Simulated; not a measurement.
The numbers below are computed, except where a source is named.
Q: Rf I, 104 electrons, occupied as [Rn] 5f14 6d2 7s2. Level of theory: Dirac Kohn-Sham, PBEsol, spin-unpolarised, spherical densities, finite nucleus; open shells fill j = l - 1/2 first; Fermi nuclear charge, rms radius 5.95 fm (estimated from 0.836 A^(1/3) + 0.57 fm) (a radial shooting solver on a logarithmic mesh with Libxc functionals). Some entries of the table are withheld. Estimate them.

orbital  occ.  eigenvalue (Ry)  <r> (bohr)  r(max) (bohr)
1s1/2       2        -11544.60     0.01125       0.006359
2s1/2       2        -2264.883     0.04626        0.03979
2p1/2       2        -2198.252     0.03663        0.02713
2p3/2       4        -1669.953     0.04864        0.03777
3s1/2       2        -593.1953      0.1214         0.1134
3p1/2       2        -561.5428      0.1130         0.1039
3p3/2       4        -436.0013      0.1344         0.1247
3d3/2       4        -386.2676      0.1151        0.09487
3d5/2       6        -362.9385      0.1211         0.1002
4s1/2       2        -161.5279      0.2613         0.2511
4p1/2       2        -146.5045      0.2576            (1)
4p3/2       4        -111.8242      0.2978            (2)
4d3/2       4        -88.21113      0.2904         0.2709
4d5/2       6        -82.20959      0.3016         0.2813
4f5/2       6              (3)      0.2827         0.2329
4f7/2       8              (4)      0.2880         0.2373
5s1/2       2        -38.19454      0.5259         0.5064
5p1/2       2        -31.80120      0.5389         0.5144
5p3/2       4        -22.48646      0.6223         0.5905
5d3/2       4        -13.14728      0.6730         0.6196
5d5/2       6        -11.78706      0.7007         0.6428
6s1/2       2         -5.58659       1.145          1.049
6p1/2       2         -3.59674       1.262          1.126
6p3/2       4         -2.09930       1.544          1.345
5f5/2       6         -1.33791      0.9307         0.7355
5f7/2       8         -1.11874      0.9617         0.7513
7s1/2       2         -0.41547         (5)          2.783
6d3/2       2         -0.17935       2.700          1.881
7p1/2       0         -0.13708       4.498            (6)
6d5/2       0         -0.11726       3.052          2.050
7p3/2       0         -0.06368       5.916            (7)

A: 
(1) 4p1/2 r(max) (bohr): 0.2457
(2) 4p3/2 r(max) (bohr): 0.2846
(3) 4f5/2 eigenvalue (Ry): -51.09210
(4) 4f7/2 eigenvalue (Ry): -49.38659
(5) 7s1/2 <r> (bohr): 3.305
(6) 7p1/2 r(max) (bohr): 3.585
(7) 7p3/2 r(max) (bohr): 4.570

Timing: the run behind this took 0.34 s of wall time on one thread (processor not recorded).
